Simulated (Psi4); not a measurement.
C₃H₆O₃, charge -1, doublet, at a GFN2-xTB geometry of the parent state (a state made from the parent by changing its charge; the spin is typed, not shown lowest) (a gas-phase anion, which may not be bound at this level).

Here is a job for Psi4.
```
memory 2 GB

molecule {
-1 2
  C     2.32517331    0.09994214    0.05033470
  O     1.10482066   -0.54437804    0.39359877
  C    -0.00225252    0.06041020   -0.03827659
  O    -0.04037348    1.07614926   -0.67209545
  O    -1.06015611   -0.65053184    0.35332550
  C    -2.32406787   -0.12639913   -0.03399431
  H     2.33572923    1.12457047    0.42682949
  H     3.11149818   -0.48764306    0.51637074
  H     2.45383247    0.12126973   -1.03361495
  H    -3.06483642   -0.80965771    0.37240314
  H    -2.40104093   -0.07929089   -1.12196490
  H    -2.46262854    0.87711717    0.37296294
}

set basis 3-21g
set reference uhf

energy('mp2')
print_variables()
```

Problem. What is the computed MP2 correlation energy (MP2/3-21G (Psi4))?

Solution. -0.6010 Eh

Problem. What is the computed SCF-reference <S^2> (MP2/3-21G)?

Solution. 0.760

Problem. Give the nuclear repulsion energy at the level MP2/3-21G.

Solution. 253.0432 Eh

Problem. What is the computed number of basis functions (MP2/3-21G)?

Solution. 66

Problem. Estimate the total energy that MP2/3-21G returns for this input.

Solution. -340.2231 Eh

A gas-phase anion may not be bound at this level; its values then depend on the basis.

These values belong to the state on which the SCF converged, which isn't shown to be the lowest.
